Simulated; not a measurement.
Input (B3LYP-D3(BJ)/def2-TZVP):

Input:
```yaml
crystal:
  periodic: [false, false, false]
  atoms:
    - {symbol: F, position_ang: [-0.57692811, 1.07652562, 0.03082909]}
    - {symbol: C, position_ang: [0.01557129, -0.00895229, -0.00503597]}
    - {symbol: F, position_ang: [-0.62780257, -1.06435471, -0.05666474]}
    - {symbol: F, position_ang: [1.25260864, -0.03774539, -0.00265287]}
basis:
  gaussian:
    orbitals: def2-TZVP
hamiltonian:
  xc: b3lyp
  dispersion: d3bj
total_charge: 1
relax: {f_tol: 0.002, max_steps: 150}
```

Output:

```
WARN dft: RAYON_NUM_THREADS=1 ignored (pool sized by the plan → 1); use --threads N
Functional definition: B3LYP
integrals: 0.03 GiB planned
648 factors; their error is unknown
mean field: 0.34 GiB planned
mean field evaluation 1: about -9174.2496 eV, gradient 7.4e1 eV
mean field evaluation 2: about -9165.6816 eV, gradient 1.1e2 eV
mean field evaluation 4: about -9180.5888 eV, gradient 1.0e0 eV
mean field evaluation 8: about -9180.6204 eV, gradient 2.8e-1 eV
mean field evaluation 16: about -9180.6205 eV, gradient 1.6e-5 eV
mean field -9180.62047256 eV, -337.3815795186 hartree, gradient 1.6e-5 eV, S^2 0.000000; 0 other end points of the search recorded, 0 dependent functions left out
the calculation of the forces begins
reference -9180.62060931 eV, -337.3815845441 hartree; 16, 16 occupied and 108, 108 virtual orbitals, 648 factors
relax step   1: F+E_penalty+E_count = -9180.67643640 eV  Δ(F+E_penalty+E_count) = +0.000e0 eV  max|allowed force component| = 1.225e-1 eV/Å  Δτ_max = 0.0000 Å  (26 SCF iters, accepted)
these checks for a lower state are left out or cut short: starts, cluster_reference, orbital_swaps, neighbouring_geometries, increment
integrals: 0.03 GiB planned
648 factors; their error is unknown
mean field: 0.34 GiB planned
mean field -9180.61174519 eV, -337.3812587937 hartree, gradient 1.0e-5 eV, S^2 0.000000; 0 other end points of the search recorded, 0 dependent functions left out
the calculation of the forces begins
reference -9180.61188189 eV, -337.3812638172 hartree; 16, 16 occupied and 108, 108 virtual orbitals, 648 factors
relax step   2: F+E_penalty+E_count = -9180.66771498 eV  Δ(F+E_penalty+E_count) = +8.721e-3 eV  max|allowed force component| = 6.544e-1 eV/Å  Δτ_max = 0.0244 Å  (28 SCF iters, rejected (line search))
these checks for a lower state are left out or cut short: starts, cluster_reference, orbital_swaps, neighbouring_geometries, increment
integrals: 0.03 GiB planned
648 factors; their error is unknown
mean field: 0.34 GiB planned
mean field -9180.62096451 eV, -337.3815975975 hartree, gradient 1.0e-5 eV, S^2 0.000000; 0 other end points of the search recorded, 0 dependent functions left out
the calculation of the forces begins
reference -9180.62110121 eV, -337.3816026209 hartree; 16, 16 occupied and 108, 108 virtual orbitals, 648 factors
relax step   3: F+E_penalty+E_count = -9180.67693893 eV  Δ(F+E_penalty+E_count) = -5.025e-4 eV  max|allowed force component| = 1.447e-2 eV/Å  Δτ_max = 0.0033 Å  (30 SCF iters, accepted)
these checks for a lower state are left out or cut short: starts, cluster_reference, orbital_swaps, neighbouring_geometries, increment
integrals: 0.03 GiB planned
648 factors; their error is unknown
mean field: 0.34 GiB planned
mean field evaluation 32: about -9180.5904 eV, gradient 2.8e-1 eV
mean field -9180.62097005 eV, -337.3815978010 hartree, gradient 1.0e-5 eV, S^2 0.000000; 0 other end points of the search recorded, 0 dependent functions left out
the calculation of the forces begins
reference -9180.62110675 eV, -337.3816028246 hartree; 16, 16 occupied and 108, 108 virtual orbitals, 648 factors
relax step   4: F+E_penalty+E_count = -9180.67694330 eV  Δ(F+E_penalty+E_count) = -4.371e-6 eV  max|allowed force component| = 1.217e-4 eV/Å  Δτ_max = 0.0002 Å  (30 SCF iters, accepted)
integrals: 0.03 GiB planned
648 factors; their error is unknown
mean field: 0.34 GiB planned
mean field -9180.62097005 eV, -337.3815978010 hartree, gradient 1.0e-5 eV, S^2 0.000000; 1 other end points of the search recorded, 0 dependent functions left out
the calculation of the forces begins
reference -9180.62110675 eV, -337.3816028246 hartree; 16, 16 occupied and 108, 108 virtual orbitals, 648 factors
Total energy: -9180.67708000 eV, -337.3836598035 hartree
Atom 0 at    -0.576589     1.075025     0.031892 Å, force    -0.000026     0.000005    -0.000040 eV/Å
Atom 1 at     0.015862    -0.008632    -0.008385 Å, force    -0.000055     0.000024     0.000122 eV/Å
Atom 2 at    -0.627007    -1.062877    -0.055477 Å, force    -0.000026    -0.000018    -0.000041 eV/Å
Atom 3 at     1.251183    -0.038043    -0.001554 Å, force     0.000107    -0.000010    -0.000040 eV/Å
Dipole moment:     0.000001    -0.000001    -0.000004 e Å
```
